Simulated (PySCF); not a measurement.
C2H7FSi3, SMILES F[SiH2]C#C[SiH2][SiH3].

Coordinates come from a PBE-D3(BJ)/def2-SVP optimisation. The structure was generated by enumeration, and PubChem lists no compound with its InChIKey, so it may never have been made.

Two levels are set side by side: TDA-PBE/def2-SVPD (PySCF) and TDA-B3LYP/def2-SVPD (PySCF). Vertical, same geometry. The lowest singlet is HOMO−1→LUMO 94 % with PBE and HOMO−1→LUMO 92 % with the other functional; states are paired by order. Differences are taken from unrounded values.

```json
[
 {"quantity": "lowest singlet excitation (eV)", "TDA-B3LYP": "5.13"},
 {"quantity": "lowest triplet excitation (TDA) (eV)", "TDA-B3LYP": "4.27"},
 {"quantity": "first bright state (f over 0.05) (eV)", "TDA-B3LYP": "5.33"},
 {"quantity": "its oscillator strength", "TDA-B3LYP": "0.05"}
]
```

### Question
What does TDA-PBE give, and how far is it from TDA-B3LYP? (An estimate is asked for; the answer gives what the named calculation found.)

### Answer

```csv
quantity,TDA-PBE,TDA-PBE minus TDA-B3LYP
lowest singlet excitation (eV),4.96,-0.17
lowest triplet excitation (TDA) (eV),4.17,-0.10
first bright state (f over 0.05) (eV),5.11,-0.22
its oscillator strength,0.11,0.06
```

A lower first singlet is the usual sign of a functional without exact exchange. Differences between two approximate levels are no errors against the true value.

Rough cost on one machine, each run with all the roots and properties that it gave: TDA-B3LYP against TDA-PBE about 3 times.
